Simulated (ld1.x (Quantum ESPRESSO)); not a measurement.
## Building the ultrasoft potential for O (Z = 8) (LDA (PZ), scalar-relativistic).

ld1.x (Quantum ESPRESSO) 7.5 was run on this input:

```
&input
   title='O', zed=8., rel=1, dft='PZ', iswitch=3,
   config='[He] 2s2 2p3.5 3d-2',
   nld=3, rlderiv=1.70, eminld=-4.0, emaxld=5.0, deld=0.02
 /
 &inputp
   pseudotype=3, tm=.true., lloc=-2, rcloc=0.70,
   nlcc=.true., new_core_ps=.true.,
   which_augfun='PSQ', rmatch_augfun=0.65,
   file_pseudopw='O.UPF', file_wfcaegen='ae.wfc', file_wfcncgen='nc.wfc', file_beta='beta', file_chi='chi', file_wfcusgen='us.wfc'
 /
6
2S  1  0   2.00   0.00  0.60  0.75  0.0
2S  1  0   0.00   1.85  0.60  0.75  0.0
2P  2  1   3.50   0.00  1.25  1.50  0.0
2P  2  1   0.00   0.10  1.25  1.50  0.0
3D  3  2  -2.00  -0.10  1.30  1.55  0.0
3D  3  2  -2.00   1.10  1.30  1.55  0.0
 &test
   configts(1)='2s2 2p3.5'
 /
```

Command:

```bash
ld1.x < O.in > O.out
```

Resulting log (shortened: banner, matrices, multipoles, cross overlaps and the repeated all-electron block are left out):

```
Program LD1 v.7.5
     --------------------------- All-electron run ----------------------------

     O
     scalar relativistic calculation

     atomic number is  8.00
     dft =PZ   lsd =0 sic =0 latt =0  beta=0.20 tr2=1.0E-14
     Exchange-correlation= PZ
                           (   1   1   0   0   0   0   0)
     mesh =1095 r(mesh) =  99.04343 a.u. xmin = -7.00 dx = 0.01250
     1 Ry =  13.60569312 eV, c = 137.03599908

     n l     nl                  e(Ry)          e(Ha)          e(eV)
     1 0     1S 1( 2.00)       -38.1905       -19.0952      -519.6080
     2 0     2S 1( 2.00)        -2.2899        -1.1450       -31.1557
     2 1     2P 1( 3.50)        -1.2076        -0.6038       -16.4307

     final scf error:  1.5E-15 reached in  15 iterations

     Etot =    -148.581903 Ry,     -74.290952 Ha,   -2021.559778 eV

     Ekin =     148.105103 Ry,      74.052551 Ha,    2015.072579 eV
     Encl =    -349.771550 Ry,    -174.885775 Ha,   -4758.884374 eV
     Eh   =      68.208079 Ry,      34.104040 Ha,     928.018195 eV
     Exc  =     -15.123535 Ry,      -7.561768 Ha,    -205.766179 eV

     normalization and overlap integrals

     s(1S/1S) =  1.000000  <r> =   0.2007  <r2> =    0.0544  r(max) =   0.1298
     s(2S/2S) =  1.000000  <r> =   1.1197  <r2> =    1.5172  r(max) =   0.8677
     s(2P/2P) =  1.000000  <r> =   1.1780  <r2> =    1.8041  r(max) =   0.7950

     ------------------------ End of All-electron run ------------------------

     --------------------- Generating US pseudopotential ---------------------

      Generating local potential from pseudized AE potential:
      Matching radius rcloc =   0.7000
      Enforcing V''(0)=0 (lloc=-2)

      Local pseudo, rcloc= 0.702 Estimated cut-off energy=    60.09 Ry

      Computing core charge for nlcc:

       r > 0.34 : true rho core
      Core charge pseudized with two Bessel functions
      Integrated core pseudo-charge :   1.37
      Wfc-us  2S rcutus= 0.756  Estimated cut-off energy=    75.23 Ry
      Wfc-us  2S rcutus= 0.756  Estimated cut-off energy=    81.92 Ry
      Wfc-us  2P rcutus= 1.485  Estimated cut-off energy=    35.83 Ry
      Wfc-us  2P rcutus= 1.485  Estimated cut-off energy=    49.03 Ry
      Wfc-us  3D rcutus= 1.561  Estimated cut-off energy=    41.89 Ry
      Wfc-us  3D rcutus= 1.561  Estimated cut-off energy=    43.08 Ry

     Q pseudized with Bessel functions
     Expected ecutrho=     866.0130 due to l1=  2   l2=  2

     ------------------- End of pseudopotential generation -------------------

     Computing logarithmic derivative in   1.69355
     Computing logarithmic derivative in   1.69355
     Computing the partial wave expansion
     R is outside the sphere for l=    0 j= 0.00
     R is outside the sphere for l=    0 j= 0.00
     R is outside the sphere for l=    1 j= 0.00
     R is outside the sphere for l=    1 j= 0.00
     R is outside the sphere for l=    2 j= 0.00
     R is outside the sphere for l=    2 j= 0.00

     ---------------------- Testing the pseudopotential ----------------------

     O
     scalar relativistic calculation

     atomic number is  8.00   valence charge is  6.00
     dft =PZ   lsd =0 sic =0 latt =0  beta=0.20 tr2=1.0E-14
     mesh =1095 r(mesh) =  99.04343 xmin = -7.00 dx = 0.01250

     n l     nl             e AE (Ry)        e PS (Ry)    De AE-PS (Ry)
     1 0     2S   1( 2.00)       -2.28990       -2.28994        0.00004
     2 1     2P   1( 3.50)       -1.20764       -1.20764        0.00000

     eps = 4.0E-18  iter =  4

     Etot =    -148.581903 Ry,     -74.290952 Ha,   -2021.559778 eV
     Etotps =   -35.349408 Ry,     -17.674704 Ha,    -480.953199 eV

     Ekin =      12.835826 Ry,       6.417913 Ha,     174.640306 eV
     Encl =     -69.947759 Ry,     -34.973880 Ha,    -951.687749 eV
     Ehrt =      24.082443 Ry,      12.041221 Ha,     327.658329 eV
     Ecxc =     -10.594894 Ry,      -5.297447 Ha,    -144.150873 eV
     (Ecc =      -4.126569 Ry,      -2.063285 Ha,     -56.144833 eV)
     Epseu=       8.274976 Ry,       4.137488 Ha,     112.586789 eV

     ---------------------- End of pseudopotential test ----------------------
```

The ghost test of this file was not conclusive. Its overlap operator is not positive definite in a basis up to 400 Ry (lowest eigenvalue d -2.14), so the file is unfit for use: the generalised eigenproblem breaks down once the basis is large enough, and its test numbers describe a broken file.

Generation and configuration tests took about 1.9 s on one core of a shared server CPU.
